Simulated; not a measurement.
Here is a job for the program.
Input:
```yaml
crystal:
  periodic: [false, false, false]
  atoms:
    - {symbol: Si, position_ang: [-0.00000000, 0.00000000, 0.00000000]}
    - {symbol: H, position_ang: [-0.62465416, 1.32501273, -0.00175115]}
    - {symbol: H, position_ang: [1.45896702, -0.12200863, -0.04882359]}
    - {symbol: H, position_ang: [-0.83431286, -1.20300410, 0.05057475]}
basis:
  gaussian:
    orbitals: STO-3G
hamiltonian:
  xc: r2scan
total_charge: 1
```

### Question
Estimate the number of basis functions that R2SCAN/STO-3G returns for this input.

### Answer
12

### Question
Give the total energy at the level R2SCAN/STO-3G.

### Answer
-287.5982 Eh
